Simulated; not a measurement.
Consider the substitution at a C–C bond: `C=C([SiH3])CCl` + `BO` → `BOC(=C)[SiH3]` + `CCl`.

Calculated with an electronic-structure code (gas phase, PBE0-D4/def2-TZVP geometries, no zero-point term in ΔE). CCSD(T)/CBS is the MP2 limit (def2-TZVPP, def2-QZVPP) plus CCSD(T) − MP2 in def2-TZVPP, frozen cores. This one scheme is used for every species. Functionals use def2-TZVPP. B3LYP here is the variant with VWN-RPA as its local correlation; programs differ in this. Each species was taken in one conformer, which may not be the lowest.

```json
{"level": "PBE", "ΔE (kJ/mol)": "33.2"}
{"level": "PBE0", "ΔE (kJ/mol)": "36.4"}
{"level": "B3LYP", "ΔE (kJ/mol)": "32.3"}
{"level": "HF/def2-TZVPP", "ΔE (kJ/mol)": "36.5"}
{"level": "CCSD/def2-TZVPP", "ΔE (kJ/mol)": "43.4"}
{"level": "CCSD(T)/def2-TZVPP", "ΔE (kJ/mol)": "43.7"}
{"level": "MP2/def2-QZVPP", "ΔE (kJ/mol)": "51.5"}
{"level": "MP2/CBS(def2)", "ΔE (kJ/mol)": "52.1"}
```

(1) What does CCSD(T)/CBS give? (Best estimate.)

Largest T1 diagnostic among the species: 0.014.

Results:

(1) Computed: +44.5 kJ/mol. The listed levels differ from it by -11.3, -8.1, -12.2, -8.0, -1.1, -0.8, 7.0, 7.6 kJ/mol.

In def2-TZVPP, CCSD(T) changes the Hartree–Fock value by +7.3 kJ/mol (the triples alone add +0.3 kJ/mol) and MP2 changes it by +14.9 kJ/mol. From PBE to PBE0 (25 % exact exchange), in def2-TZVPP and without D4, ΔE moves by +3.2 kJ/mol. The D4 term adds +4.1 kJ/mol with B3LYP and +2.3 kJ/mol with PBE0; it sums over pairs of atoms, weighted by their polarisabilities, and B3LYP, whose exchange is more repulsive, gets the larger term.

CCSD(T)/CBS has its own doubt, a few kJ/mol and more with outer-core shells, so smaller differences from it don't rank the levels.

Wall times of runs on species here (5 to 12 atoms): PBE0-D4/def2-TZVPP single point (4 runs), 0.65 to 4.3 s each on 2 to 4 threads; PBE0-D4/def2-TZVP relaxation (4 runs), 3.9 to 52 s each on 2 to 4 threads; CCSD(T)/def2-QZVPP single point (2 runs), 28 to 37 s each on 2 threads; CCSD(T)/def2-TZVPP single point (4 runs), 2.5 s to 4 min each on 2 to 4 threads. They ran on AMD EPYC 7B13 or AMD EPYC 7R43 (where recorded). Some hosts were shared with other jobs. The program was a development build.
